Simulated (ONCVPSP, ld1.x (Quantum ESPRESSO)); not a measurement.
# Hardness and transferability of assorted potentials

Generated with ld1.x 7.5 (TM, RRKJ, ultrasoft, PAW), atompaw 4.2 or ONCVPSP 4.0.1. The cutoff is in Ry: for ld1.x and atompaw files where the sum of valence levels is converged to 10 mRy in a Bessel basis, for ONCV files where the hardest occupied wave has 1 mHa per electron of residual kinetic energy. The error is the largest all-electron minus pseudo excitation energy over each file’s own four to seven test configurations (ionisations up to +4, promotions, holes and added fractions of an electron), all of which were solved. The labels leave out finer settings (local radius, basis sizes, second energies), which also bear on the numbers. Spin-polarised tests are not counted. The rows are a selection from randomly drawn settings: files with unsolved tests, undetermined cutoffs or missed reference levels are left out.

```csv
element,potential,cutoff (Ry),largest error (meV),bound ghosts
Cr,"TM, PBE, scalar-relativistic, rc 1.15/1.10/1.30 (spd), local d, core correction yes, reference 3s2 3p6 3d5 4s0 4p0",120,+283,none
Cr,"ONCV, PBE, fully relativistic, rc 1.00/1.10/1.30/1.20 (spdf), local smoothed, core correction yes, reference 3s2 3p6 3d4, qcut 7.4/12.1/10.7/14.4, projectors 2/2/2/2",209,+21,none
Mn,"RRKJ, Wu–Cohen, non-relativistic, rc 1.40/1.15/2.05 (spd), local d, core correction no, reference 3s2 3p6 3d5 4s0 4p0",90,-1988,none
Zr,"ONCV, PBE, scalar-relativistic, rc 2.00/2.15/2.60 (spd), local smoothed, core correction no, reference 4s2 4p6 4d2 5s1.75 5p0.25, qcut 5.9/6.1/7.1, projectors 3/2/1",27,-5.7,none
Ir,"TM, PW91, fully relativistic, rc 2.55/3.35/1.45 (spd), local smoothed, core correction yes, reference 5d7 6s2 6p0",40,-134,none
Md,"TM, LDA (PZ), scalar-relativistic, rc 1.25/1.80/2.90 (spd), local s, core correction yes, reference 6s2 6p6 6d0 7s0 7p0",80,+107,none
```

Task: Fill in the row for Be: TM, PBEsol, scalar-relativistic, rc 1.90/4.20/3.35 (spd), local p, core correction yes, reference 2s2 2p0.

Result: cutoff 10 Ry, largest error -205 meV, bound ghosts: none.

Time and hardware: 7 timed runs behind this took 0.64 to 6.2 s of wall time each (median 2.4 s), on one thread (processor not recorded).
